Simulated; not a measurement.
Values are calculated unless marked as measured or tabulated.
Charge is removed step by step from the 7s level of Rg, starting from [Rn] 5f14 6d10 7s1. Code: a radial shooting solver on a logarithmic mesh with Libxc functionals. Model: scalar-relativistic Kohn-Sham, PBE, spin-unpolarised, spherical densities, point nucleus.

| removed (e) | E - E(0) (eV) | eigenvalue (eV) | E minus straight line (eV) |
|---|---|---|---|
| 0 | 0.000 | -8.482 | 0.000 |
| 0.125 | 1.119 | -9.442 | -0.433 |
| 0.25 | 2.359 | -10.414 | -0.746 |
| 0.375 | 3.721 | -11.400 | -0.937 |
| 0.5 | 5.207 | -12.398 | -1.003 |
| 0.625 | 6.819 | -13.408 | -0.944 |
| 0.75 | 8.558 | -14.430 | -0.758 |
| 0.875 | 10.424 | -15.462 | -0.444 |
| 1 | 12.421 | -16.506 | 0.000 |

Removing the whole electron costs 12.421 eV by Delta-SCF, against 8.482 eV from minus the eigenvalue at the starting occupation. Slater's transition state (half an electron removed) gives 12.398 eV. Integrating minus the eigenvalue over the occupation (Janak's theorem) gives 12.430 eV. In this scalar-relativistic scheme the density is built from large components alone, so the theorem holds only approximately. The mean slope of the eigenvalue, de/dn, is 8.02 eV per electron.

Cost: 9 timed runs behind this took 0.21 to 0.23 s of wall time each (median 0.22 s), on one thread (processor not recorded).
